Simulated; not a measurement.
All-electron atom: Se12+ in [Ar] 3d3 4p1 (not the ground configuration). Method: Dirac Kohn-Sham, exchange-only PBE, spin-unpolarised, spherical densities, finite nucleus; open shells are shared between the two j in proportion to 2j + 1; Fermi nuclear charge, rms radius 4.14 fm; computed with a radial shooting solver on a logarithmic mesh with Libxc functionals.

Spin-orbit splittings of the eigenvalues, e(l+1/2) - e(l-1/2), with zeta = 2 splitting/(2l+1) and mean radii in bohr:

shell  occ.  splitting (eV)  zeta (eV)  <r> j=l-1/2  <r> j=l+1/2
2p        6           41.85      27.90       0.1681       0.1718
3p        6           7.409      4.940       0.5245       0.5319
3d        3           1.372     0.5489       0.4988       0.5010
4p        1           1.958      1.305        1.181        1.192

Run time: the calculation behind this took 0.06 s on one thread (processor not recorded).
